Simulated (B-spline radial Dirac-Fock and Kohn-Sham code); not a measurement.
**Core and valence levels of No**

System: the No atom, configuration [Rn] 5f14 7s2; nuclear rms radius 5.8989 fm (A = 259).

These are calculated numbers from a radial atomic solver; the model is multi-electron Dirac-Fock with separately optimised hole states, Breit and Lamb-shift corrections added in first order. Correlation and solid-state effects are left out. Energies are counted from the vacuum level.

All terms are in eV, carry their sign (relaxation lowers the binding energy) and add up to the binding energy; ⟨r⟩ is the mean radius of the orbital in the initial state.

```csv
subshell,−ε (Koopmans),relaxation,Gaunt,retardation,self-energy,vacuum polarisation,binding energy,⟨r⟩ (bohr)
K (1s),150388.9,-119.49,-768.28,74.90,-527.34,155.25,149203.9,0.012
L1 (2s),29465.2,-73.04,-99.32,8.09,-93.11,27.00,29234.9,0.048
L2 (2p1/2),28500.3,-79.77,-165.58,14.11,-13.66,4.68,28260.1,0.038
L3 (2p3/2),22008.2,-71.21,-98.18,24.89,-8.68,-0.75,21854.3,0.050
M1 (3s),7766.3,-43.94,-20.74,1.80,-21.87,6.44,7688.0,0.125
M2 (3p1/2),7322.7,-45.88,-33.98,2.28,-3.82,1.24,7242.5,0.117
M3 (3p3/2),5773.9,-41.12,-19.59,5.24,-2.43,-0.24,5715.8,0.138
M4 (3d3/2),5092.2,-45.28,-15.01,1.55,1.23,-0.27,5034.4,0.118
M5 (3d5/2),4801.3,-43.82,-10.65,1.69,0.52,-0.25,4748.8,0.124
N1 (4s),2139.4,-23.46,-5.13,0.46,-6.05,1.79,2107.0,0.270
N2 (4p1/2),1931.2,-23.78,-8.45,0.53,-0.95,0.34,1898.9,0.267
N3 (4p3/2),1502.4,-21.23,-4.37,1.32,-0.59,-0.08,1477.4,0.305
N4 (4d3/2),1176.5,-21.76,-2.72,0.24,0.38,-0.09,1152.6,0.298
N5 (4d5/2),1100.9,-21.05,-1.64,0.28,0.20,-0.08,1078.6,0.309
N6 (4f5/2),671.8,-22.32,-0.21,-0.10,0.36,-0.07,649.5,0.291
N7 (4f7/2),650.7,-21.93,0.29,-0.09,0.29,-0.07,629.2,0.297
O1 (5s),511.7,-11.63,-1.26,0.11,-1.62,0.48,497.8,0.550
O2 (5p1/2),422.9,-11.29,-2.01,0.11,-0.21,0.08,409.6,0.566
O3 (5p3/2),311.2,-9.57,-0.92,0.32,-0.11,-0.03,300.9,0.646
O4 (5d3/2),179.9,-8.59,-0.40,0.03,0.12,-0.03,171.0,0.706
O5 (5d5/2),162.9,-8.06,-0.16,0.04,0.08,-0.03,154.8,0.734
O6 (5f5/2),15.43,-5.36,0.11,-0.03,0.08,-0.02,10.21,1.015
O7 (5f7/2),12.77,-5.02,0.17,-0.03,0.07,-0.02,7.95,1.058
P1 (6s),76.07,-3.29,-0.22,0.02,-0.31,0.09,72.35,1.227
P2 (6p1/2),47.01,-2.96,-0.30,0.01,-0.01,0.01,43.76,1.355
P3 (6p3/2),28.56,-2.02,-0.10,0.04,0.01,-0.01,26.48,1.656
Q1 (7s),5.70,-0.21,-0.01,0.00,-0.01,0.00,5.47,4.030
```

For the deepest level, K (1s), the Breit terms make up -0.465 % of the binding energy, QED -0.249 % and orbital relaxation -0.080 %.

Going to the tabulated ground configuration of the next ion removes an electron from Q1 (7s), computed at 5.47 eV. NIST lists 6.62621 eV as the ionisation energy of this species (measured), +1.16 eV from the computed value. The gap is mostly the missing electron correlation.
